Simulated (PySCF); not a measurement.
Al2(mu-F)2(F)4 (Al2F6), SMILES [F][Al]([F])[F].[F][Al]([F])[F] (of the two monomers; the molecule is their bridged dimer), neutral, multiplicity 1.

Geometry optimised at r2SCAN-D4/def2-SVP. The isomer is the one that the SMILES or the coordinates give; other isomers of the formula were not compared.

Computed with IEF-PCM-ωB97X/def2-SVP run with PySCF 2.14.0.

The values are the electrostatic part of the solvation free energy, E(continuum) − E(gas) at the gas-phase geometry, in a cavity of scaled van der Waals radii (PySCF's table); cavitation and dispersion terms are not included. A continuum can't describe solvent molecules that bind to the metal. In vacuum the orbital gap is 15.33 eV. The dipole moment in vacuum is 0.00 D.

Computed values in water (ε = 78.36), acetonitrile (ε = 35.69), diethylether (ε = 4.24):
| solvent | ε | ΔG(elec) (kcal/mol) | dipole (D) | gap (eV) |
|---|---|---|---|---|
| water | 78.36 | -11.1 | 0.00 | 15.62 |
| acetonitrile | 35.69 | -10.8 | 0.00 | 15.61 |
| diethylether | 4.24 | -7.5 | 0.00 | 15.53 |
